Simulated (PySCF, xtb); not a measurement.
Al(H)(OMe)(SMe) (C2H7AlOS), SMILES C[S][AlH][O]C. The values are those of a single conformer.

Harmonic wavenumbers (cm⁻¹) from GFN2-xTB (xtb) at its own minimum, in rising order: 33, 47, 82, 112, 175, 201, 217, 402, 452, 559, 696, 706, 934, 945, 1139, 1142, 1213, 1310, 1417, 1436, 1454, 1477, 1482, 1909, 2962, 2966, 2979, 3003, 3037, 3041.

**Question.** What does PBE-D3(BJ)/def2-SVP (PySCF) give at its own minimum? (Estimate from the structure and the level; the computed values follow.)

**Answer.** 78, 84, 89, 99, 131, 153, 253, 440, 469, 610, 683, 716, 933, 954, 1139, 1145, 1201, 1281, 1405, 1411, 1420, 1426, 1433, 1907, 2907, 2982, 2986, 2993, 3097, 3104. Paired by order, the mean absolute difference is 27 cm⁻¹ and the zero-point energies are 53.6 and 53.6 kcal/mol.
